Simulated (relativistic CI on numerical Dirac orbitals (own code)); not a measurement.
**Radial parameters of Mt LXXI**

These numbers are calculated, not measured: Dirac-Coulomb-Breit CI, KLI orbitals optimised for each configuration, a model potential for QED, unscaled Slater integrals (own radial code, finite nucleus).

Slater integrals F^k, G^k are unscaled and averaged over j, outside the closed core [Ar] 3d10; ζ comes from projecting the Hamiltonian with its Breit term on Σ l·s of the shell.

- 4s2 4p6 4d3: F^2(4d,4d) = 409320, F^4(4d,4d) = 278830, ζ(4d) = 451700 cm⁻¹; <r>(4d) = 0.2416, <r^2>(4d) = 0.06699 (bohr units).
- 4s2 4p6 4d2 4f: F^2(4d,4d) = 409130, F^4(4d,4d) = 278690, ζ(4d) = 451330, F^2(4d,4f) = 415350, F^4(4d,4f) = 268260, G^1(4d,4f) = 389850, G^3(4d,4f) = 279110, G^5(4d,4f) = 208270, ζ(4f) = 101740 cm⁻¹; <r>(4d) = 0.2418, <r^2>(4d) = 0.06707, <r>(4f) = 0.22, <r^2>(4f) = 0.05442 (bohr units).
- 4s2 4p5 4d4: ζ(4p) = 4.1636e+06, F^2(4d,4d) = 409300, F^4(4d,4d) = 278800, F^2(4p,4d) = 407950, G^1(4p,4d) = 497080, G^3(4p,4d) = 318770, ζ(4d) = 450950 cm⁻¹; <r>(4p) = 0.2396, <r^2>(4p) = 0.06559, <r>(4d) = 0.2416, <r^2>(4d) = 0.067 (bohr units).

**Question.** Give the Racah parameters of the d shell in 4s2 4p6 4d3.

**Answer.** B = F²/49 − 5F⁴/441 = 5192 cm⁻¹ and C = 35F⁴/441 = 22129 cm⁻¹.

Averages of the first 10 configurations, taken without configuration mixing, which lowers the lowest level and can move excited configurations by several eV; other configurations of the list can lie among them:

```csv
Configuration,Parity,States,Average energy above the lowest level (eV)
4s2 4p6 4d3,even,120,255.8
4s2 4p6 4d2 4f,odd,630,690.5
4s2 4p5 4d4,odd,1260,910.4
4s 4p6 4d4,even,420,1657.2
4s 4p6 4d3 4f,odd,3360,2087.9
4s2 4p6 4d 4f 5s,odd,280,2072.9
4s2 4p6 4d2 5s,even,90,1639.4
4s2 4p6 4d2 5p,odd,270,1974.8
4s2 4p6 4d2 5d,even,450,2282.0
4s2 4p5 4d3 5s,odd,1440,2291.2
```

Run time: the run behind this took 2.8 s of wall time on one thread of Intel Xeon Platinum 8488C (Sapphire Rapids). The host was shared, so the time is rough.
